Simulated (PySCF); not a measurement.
## Substituent effects on chemical shifts

Parent skeleton `[CH2:1]=[C:2]([F:3])[SiH:4]1[SiH2:5][O:6][SiH2:7]1`; one hydrogen on atom 4 is replaced by X. Hydrogens on one atom are averaged.

Computational details: σ from GIAO-PBE0/pcSseg-1, coordinates at the GFN2-xTB level, in PySCF (equivalent nuclei averaged, one computed conformer, isolated molecule, relativity neglected).

References, each an isolated molecule treated in the same way: $^{13}$C (σref 186.93) and $^{29}$Si (σref 349.16) and $^{1}$H (σref 31.72) vs TMS; CFCl3 for $^{19}$F (σref 170.95); $^{17}$O (σref 336.08) against H2O.

Parent (X = H): C1 115.1, C2 179.5, F3 -87.4, Si4 -11.2, Si5/Si7 5.0, O6 64.6, H(C1) 5.37, H(Si5)/H(Si7) 5.98 ppm. Effects are Δδ = δ(X) − δ(H), positive for deshielding.

Question: Order these by the shift of H(C1), most shielded first.
A. X = OH
B. X = OSiH3
C. X = vinyl
D. X = CH2SiH3

Answer: D (-0.03 ppm), C (+0.10 ppm), B (+0.24 ppm), A (+0.36 ppm).

Question: Order these by the shift of C1, most shielded first.
A. X = CH2F
B. X = isopropenyl
C. X = C2H5

Answer: C (-3.1 ppm), B (+0.2 ppm), A (+3.7 ppm).

Unscaled 19F shifts against computed CFCl3 carry errors that often reach 10 to 50 ppm. Experimental scales use liquid or dissolved standards, which lie at an offset from isolated H2O (liquid H2O: subtract about 36 ppm).

Run times: 9 timed runs behind this (PBE0/pcSseg-1 NMR shielding; inputs of 14 to 21 atoms) took 37 s to 2.3 min of wall time each (median 97 s), on one thread of Arm Neoverse N1 or Arm Neoverse V1. The hosts were shared, so the times are rough.
